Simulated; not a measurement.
Ionisation ladder of bromine, from Br to Br10+. Each ion is in the ground configuration listed by NIST, and IE = E(next ion) - E(this ion). Method: Dirac Kohn-Sham, PBEsol, spin-unpolarised, spherical densities, point nucleus; open shells are shared between the two j in proportion to 2j + 1; computed with a radial shooting solver on a logarithmic mesh with Libxc functionals.

| species | configuration | E (hartree) | IE, Delta-SCF (eV) | -e(HOMO) (eV) | HOMO | <r> HOMO (bohr) | IE, NIST (eV) | kind | error (eV) |
|---|---|---|---|---|---|---|---|---|---|
| Br | [Ar] 3d10 4s2 4p5 | -2604.86736 | 12.559 | 7.693 | 4p3/2 | 2.12 | 11.814 | exp. | +0.746 |
| Br+ | [Ar] 3d10 4s2 4p4 | -2604.40581 | 22.778 | 17.287 | 4p3/2 | 1.97 | 21.591 | exp. | +1.187 |
| Br2+ | [Ar] 3d10 4s2 4p3 | -2603.56874 | 34.017 | 28.028 | 4p3/2 | 1.86 | 34.87 | exp. | -0.854 |
| Br3+ | [Ar] 3d10 4s2 4p2 | -2602.31865 | 46.075 | 39.678 | 4p3/2 | 1.77 | 47.78 | exp. | -1.707 |
| Br4+ | [Ar] 3d10 4s2 4p1 | -2600.62543 | 58.778 | 52.058 | 4p3/2 | 1.70 | 59.60 | exp. | -0.817 |
| Br5+ | [Ar] 3d10 4s2 | -2598.46538 | 88.435 | 81.043 | 4s1/2 | 1.46 | 87.39 | exp. | +1.045 |
| Br6+ | [Ar] 3d10 4s1 | -2595.21545 | 103.41 | 95.870 | 4s1/2 | 1.42 | 103.0 | semi-emp. | +0.4 |
| Br7+ | [Ar] 3d10 | -2591.41506 | 192.97 | 175.38 | 3d5/2 | 0.576 | 192.6 | exp. | +0.4 |
| Br8+ | [Ar] 3d9 | -2584.32364 | 228.55 | 209.96 | 3d5/2 | 0.557 | 224 | theory | +4.5 |
| Br9+ | [Ar] 3d8 | -2575.92473 | 266.01 | 246.47 | 3d5/2 | 0.540 | 261 | theory | +5.0 |
| Br10+ | [Ar] 3d7 | -2566.14888 | 305.30 | 284.83 | 3d5/2 | 0.525 | 301 | theory | +4.3 |

Reference values: NIST Atomic Spectra Database (exp. = measured, semi-emp. = semi-empirical, theory = theoretical value adopted there). Errors are taken from the NIST values before rounding. The ionisation energy per charge of the ion left behind rises most, in proportion, at Br7+ ([Ar] 3d10), from 14.773 to 24.121 eV. Against the entries that are not theoretical the mean signed error is +0.8 % and the largest +6.3 %. Spin polarisation and multiplet splitting are left out, so open shells lie too high by an amount that depends on their filling. Sharing an open shell by 2j + 1 raises it above the true ground level by a part of the spin-orbit splitting, which enters the differences from NIST.

Beside tabulated values, note that spin-unpolarised runs miss the spin-polarisation part of the exchange energy of open shells.

Time and hardware: 12 timed runs behind this needed 0.06 to 2.8 s of wall time each (median 0.08 s), on one thread (processor not recorded).
